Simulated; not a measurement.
A set of 12 reactions (ligand exchange), with CCSD(T)/CBS values in kJ/mol:

| reaction | ΔE |
| --- | --- |
| `C[O][In]([OH])[SH]` + CH₃OH → `C[O][In]([SH])[O]C` + H₂O | 3.1 |
| `[OH][Cd][O][SiH3]` + H₂S → `[OH][Cd][SH]` + `O[SiH3]` | -67.5 |
| `B/C(O)=C/C` + `CBS` → `BSBC` + `C/C=C/O` | -33.3 |
| `[PH2][SnH2][SH]` + `[PH2][GaH2]` → `P[PH][GaH2]` + `[SH][SnH3]` | 38.3 |
| `C[CH2][Al]([Cl])[Br]` + H–F → `[F][Al]([Cl])[Br]` + `CC` | -176.4 |
| `BB(C)C` + H–F → `CB(C)F` + BH₃ | -159.9 |
| `O[SiH]1[SiH2][SiH2]1` + H–F → `F[SiH]1[SiH2][SiH2]1` + H₂O | -38.8 |
| `[CH3][Mg][Br]` + HCl → `[CH3][Mg][Cl]` + HBr | 9.3 |
| `C=C(CCl)[SiH2]F` + `N[Si](O)(O)F` → `O[Si](O)(F)N[SiH2]F` + `C=CCCl` | -74.9 |
| `C[S][GeH]([CH3])[Cl]` + HCl → `[CH3][GeH]([Cl])[Cl]` + CH₃SH | -29.6 |
| `B[SiH](F)S` + HI → `F[SiH](S)I` + BH₃ | -99.5 |
| `O[SiH]([SiH3])P` + CH₃NH₂ → `CNP` + `O[SiH2][SiH3]` | 53.0 |

Computed with an electronic-structure code on PBE0-D4/def2-TZVP structures; ΔE is electronic, products minus reactants. CCSD(T)/CBS is the MP2 limit (def2-TZVPP, def2-QZVPP) plus CCSD(T) − MP2 in def2-TZVPP, frozen cores. This one scheme is used for every species. Double bonds are as drawn, so ΔE can hold a change between cis and trans. Functionals use def2-TZVPP. B3LYP here is the variant with VWN-RPA as its local correlation; programs differ in this. def2 core potentials past Kr. For Br, Cd, Ga, Ge, I, In, Mg, Sn outer-core shells are correlated without core-valence functions, which leaves a few kJ/mol of doubt a bond. Scalar relativity is left out up to krypton. Each species was taken in one conformer, which may not be the lowest. Close contacts that the SMILES don't draw, and that count in the energies: S···B 2.08 Å in `B[SiH](F)S`.

**Question.** Give the mean, mean absolute and largest difference (level minus CCSD(T)/CBS, kJ/mol) for: PBE-D4, B3LYP-D4, ωB97X-V, r2SCAN, PBE0, B3LYP, MP2/def2-TZVPP, SCS-MP2/def2-TZVPP, CCSD/def2-TZVPP, CCSD(T)/def2-TZVPP, MP2/def2-QZVPP, SCS-MP2/def2-QZVPP, HF/CBS(def2), CCSD/CBS(def2). (Best estimate.)

**Answer.** Computed: 
```json
{"level": "PBE-D4", "mean": "6.6", "mean absolute": "8.3", "largest": "41.3"}
{"level": "B3LYP-D4", "mean": "0.1", "mean absolute": "3.6", "largest": "6.4"}
{"level": "ωB97X-V", "mean": "-0.6", "mean absolute": "3.5", "largest": "-7.0"}
{"level": "r2SCAN", "mean": "1.0", "mean absolute": "5.1", "largest": "22.9"}
{"level": "PBE0", "mean": "2.7", "mean absolute": "5.3", "largest": "26.6"}
{"level": "B3LYP", "mean": "-1.8", "mean absolute": "7.2", "largest": "-13.4"}
{"level": "MP2/def2-TZVPP", "mean": "-0.2", "mean absolute": "2.2", "largest": "-7.4"}
{"level": "SCS-MP2/def2-TZVPP", "mean": "-2.1", "mean absolute": "4.8", "largest": "-12.7"}
{"level": "CCSD/def2-TZVPP", "mean": "-0.6", "mean absolute": "3.6", "largest": "-8.4"}
{"level": "CCSD(T)/def2-TZVPP", "mean": "1.0", "mean absolute": "2.7", "largest": "9.9"}
{"level": "MP2/def2-QZVPP", "mean": "-1.0", "mean absolute": "1.8", "largest": "-5.8"}
{"level": "SCS-MP2/def2-QZVPP", "mean": "-2.9", "mean absolute": "4.6", "largest": "-12.3"}
{"level": "HF/CBS(def2)", "mean": "-12.7", "mean absolute": "18.3", "largest": "-56.0"}
{"level": "CCSD/CBS(def2)", "mean": "-1.6", "mean absolute": "2.6", "largest": "-8.3"}
```

The largest T1 diagnostic in the set is 0.016, for `C[O][In]([OH])[SH]` (customary mark 0.02).

CCSD(T)/CBS is a level of theory with its own doubt, and the functionals carry their triple-zeta basis error, so these figures describe this set and don't rank the functionals.

Wall times of runs on species here (2 to 13 atoms): PBE-D4/def2-TZVPP single point (43 runs), 0.2 to 7 s each on 2 to 4 threads, plus one NVIDIA H100 GPU for 4 of the runs; B3LYP-D4/def2-TZVPP single point (43 runs), 0.25 to 14 s each on 2 to 4 threads, plus one NVIDIA H100 GPU for 4 of the runs; wB97X-V/def2-TZVPP single point (43 runs), 0.4 to 18 s each on 2 to 4 threads, plus one NVIDIA H100 GPU for 4 of the runs; MP2/def2-QZVPP single point (31 runs), 2.5 to 51 s each on 2 to 4 threads, plus one NVIDIA H100 GPU for 4 of the runs; PBE0-D4/def2-TZVP relaxation (43 runs), 0.6 s to 2.4 min each on 2 to 4 threads, plus one NVIDIA H100 GPU for 5 of the runs; PBE0-D4/def2-TZVP vibrational analysis (38 runs), 0.8 s to 5.9 min each on 2 to 4 threads, plus one NVIDIA H100 GPU for 2 of the runs. They ran on various AMD EPYC, Arm Neoverse and Intel Xeon processors (where recorded). Some hosts and some GPUs were shared, and the program was a development build.
